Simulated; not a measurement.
The numbers below are computed, except where a source is named.
All-electron atom: the neon ion Ne4+ in 2s2 2p4 (not the ground configuration). Code: a radial shooting solver on a logarithmic mesh with Libxc functionals. Model: non-relativistic Kohn-Sham, BP86, spin-polarised, spherical densities, point nucleus; open shells are filled with parallel spins first.

X-ray form factor f0, the Fourier transform of the density (f0(0) = 6):

sin(theta)/lambda (1/angstrom),f0 (electrons)
0.05,5.945
0.1,5.783
0.15,5.524
0.2,5.184
0.25,4.782
0.3,4.339
0.4,3.409
0.5,2.528
0.6,1.777
0.8,0.754
1,0.251
1.25,0.026
1.5,-0.014
2,0.017

Time and hardware: the calculation behind this took 0.06 s of wall time on one thread (processor not recorded).
